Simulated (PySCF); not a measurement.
Match the calculated data to a structure.

All candidates are C7H13FO2.

| technique | computed result |
| --- | --- |
| Rotational structure | rotational constants A, B, C: 2.479, 0.793, 0.705 GHz [PBE0-D3(BJ)/def2-SVP] |
| UV, first state | lowest singlet excitation: 7.29 eV (170 nm, f = 0.003) [TDDFT PBE0/def2-SVPD] |
| 1H NMR | chemical shifts (computed TMS as zero) by class: 4.33 (1 H), 4.29 (1 H), 3.93 (1 H), 3.76 (1 H), 3.34 (1 H), 3.32 (3 H), 1.79 (1 H), 1.48 (1 H), 1.48 (1 H), 1.17 (1 H), 0.96 (1 H) ppm [GIAO PBE0/pcSseg-1] |
| Polarisability | 90.9 au [PBE0/def2-SVPD] |
| 13C NMR | chemical shifts (computed TMS as zero) by class: 97.5 (1 C), 86.8 (1 C), 62.7 (1 C), 54.2 (1 C), 37.2 (1 C), 31.3 (1 C), 20.3 (1 C) ppm [GIAO PBE0/pcSseg-1] |
| Triplet | lowest triplet excitation (Tamm–Dancoff): 7.19 eV [TDA PBE0/def2-SVPD] |
| Valence photoelectron | vertical ionisation energy: 9.58 eV [ΔSCF PBE0/def2-SVPD] |

The electronic properties come from PySCF, for the isolated species, density fitting. Levels stand in brackets. One conformer (not necessarily the lowest) at the PBE0-D3(BJ)/def2-SVP geometry, without solvent, vibrations or thermal averaging. Each NMR value is the plain mean over a class of atoms that symmetry, rotation or inversion makes alike.

Question: Which candidate is it?
A. `COC(OC)/C(C)=C(\C)F`
B. `CO[C@@H]1CC[C@H](CF)CO1`
C. `CCO/C(OC)=C(\C)CF`
D. `CCO[C@@H]1C[C@@H]1[C@H](F)OC`
E. `CO[C@@]1(F)CCCCOC1`

Answer: B. It is `CO[C@@H]1CC[C@H](CF)CO1`. Numbering: `[CH3:1][O:2][C@@H:3]1[CH2:4][CH2:5][C@H:6]([CH2:7][F:8])[CH2:9][O:10]1`. Its formula, C7H13FO2, gives 1 degree of unsaturation: 1 ring and 0 π bonds in the structure found. 7 carbons fall into 7 classes; from least to most shielded: sp3 carbon bearing two oxygens [C3] (97.5 ppm), sp3 C–F carbon [C7] (86.8 ppm), ring sp3 carbon bound to oxygen [C9] (62.7 ppm), methoxy carbon [C1] (54.2 ppm), sp3 CH carbon [C6] (37.2 ppm), ring CH2 carbon [C4] (31.3 ppm), ring CH2 carbon [C5] (20.3 ppm). Hydrogen classes from least to most shielded: 1 H on an sp3 carbon bearing two oxygens, C3 (4.33 ppm), 1 H on an sp3 C–F carbon, C7 (4.29 ppm), 1 H on an sp3 C–F carbon, C7 (3.93 ppm), 1 H on an sp3 carbon bound to oxygen, C9 (3.76 ppm), 1 H on an sp3 carbon bound to oxygen, C9 (3.34 ppm), 3 H on a methoxy carbon, C1 (3.32 ppm, a mean of values up to 0.7 ppm apart in this geometry), 1 H on an sp3 CH carbon, C6 (1.79 ppm), 1 H on a ring CH2 carbon, C4 (1.48 ppm), 1 H on a ring CH2 carbon, C4 (1.48 ppm), 1 H on a ring CH2 carbon, C5 (1.17 ppm), 1 H on a ring CH2 carbon, C5 (0.96 ppm). The first electron is taken from the HOMO, whose largest Löwdin shares are 0.48 on the cyclic ether oxygen, 0.10 on the sp3 carbon bound to oxygen, 0.09 on the sp3 CH carbon and 0.07 on a ring CH2 carbon. The optimised geometry has point group C1 and is an asymmetric top.

The others, at the same levels:
- `COC(OC)/C(C)=C(\C)F` fails: it has 6 carbon classes against 7; its computed 13C shifts are 168.8 (1 C), 114.5 (1 C), 108.8 (1 C), 54.6 (2 C), 18.1 (1 C), 16.3 (1 C) ppm, 1H shifts are 4.00 (1 H), 3.25 (6 H), 2.04 (3 H), 1.74 (3 H) ppm and lowest singlet excitation is 6.37 eV (195 nm, f = 0.000) (against 7.29 eV).
- `CCO/C(OC)=C(\C)CF` fails: its computed 13C shifts are 161.0 (1 C), 103.7 (1 C), 81.7 (1 C), 64.9 (1 C), 56.4 (1 C), 16.6 (1 C), 13.0 (1 C) ppm, 1H shifts are 4.96 (2 H), 3.45 (2 H), 3.43 (3 H), 1.83 (3 H), 1.33 (3 H) ppm and lowest singlet excitation is 6.02 eV (206 nm, f = 0.019) (against 7.29 eV).
- `CCO[C@@H]1C[C@@H]1[C@H](F)OC` fails: its computed 13C shifts are 115.6 (1 C), 67.2 (1 C), 56.7 (1 C), 55.9 (1 C), 22.8 (1 C), 17.0 (1 C), 10.6 (1 C) ppm, 1H shifts are 4.46 (1 H), 3.67 (1 H), 3.49 (3 H), 3.24 (1 H), 2.95 (1 H), 1.14 (3 H), 0.94 (1 H), 0.73 (1 H), 0.57 (1 H) ppm and lowest singlet excitation is 7.02 eV (177 nm, f = 0.019) (against 7.29 eV).
- `CO[C@@]1(F)CCCCOC1` fails: its computed 13C shifts are 117.9 (1 C), 77.2 (1 C), 69.7 (1 C), 49.6 (1 C), 38.2 (1 C), 33.2 (1 C), 22.8 (1 C) ppm, 1H shifts are 3.81 (1 H), 3.77 (1 H), 3.74 (1 H), 3.35 (3 H), 3.24 (1 H), 1.93 (1 H), 1.78 (1 H), 1.76 (1 H), 1.57 (1 H), 1.37 (1 H), 1.33 (1 H) ppm and lowest singlet excitation is 6.94 eV (179 nm, f = 0.007) (against 7.29 eV).

Each candidate is one conformer, not necessarily the lowest. The conformers computed, where there is a choice (atom-mapped SMILES and torsion angles):
- `[CH3:1][O:2][CH:3]([O:4][CH3:5])/[C:6]([CH3:7])=[C:8](\[CH3:9])[F:10]`: C1–O2–C3–O4 170°, O2–C3–O4–C5 -65°, O2–C3–C6–C7 128°
- `[CH3:1][CH2:2][O:3]/[C:4]([O:5][CH3:6])=[C:7](\[CH3:8])[CH2:9][F:10]`: C1–C2–O3–C4 178°, C2–O3–C4–O5 -57°, O3–C4–O5–C6 -58°, C4–C7–C9–F10 -123°
- `[CH3:1][CH2:2][O:3][C@@H:4]1[CH2:5][C@@H:6]1[C@H:7]([F:8])[O:9][CH3:10]`: C1–C2–O3–C4 -178°, C2–O3–C4–C5 158°, C5–C6–C7–F8 -155°, C6–C7–O9–C10 -173°

The conformers of `CO[C@@H]1CC[C@H](CF)CO1` and `CO[C@@]1(F)CCCCOC1` aren't listed.

Wall time of the runs with 23 atoms in the input: PBE0/pcSseg-1 NMR shielding (5 runs), 42 to 67 s each; PBE0-D3(BJ)/def2-SVP geometry optimisation, 3 min; TDDFT PBE0/def2-SVPD (5 runs), 2.6 to 14 min each. They ran on one thread of Arm Neoverse V1 or Arm Neoverse V2. This isn't a like-for-like benchmark. The hosts were shared, so the times are rough.
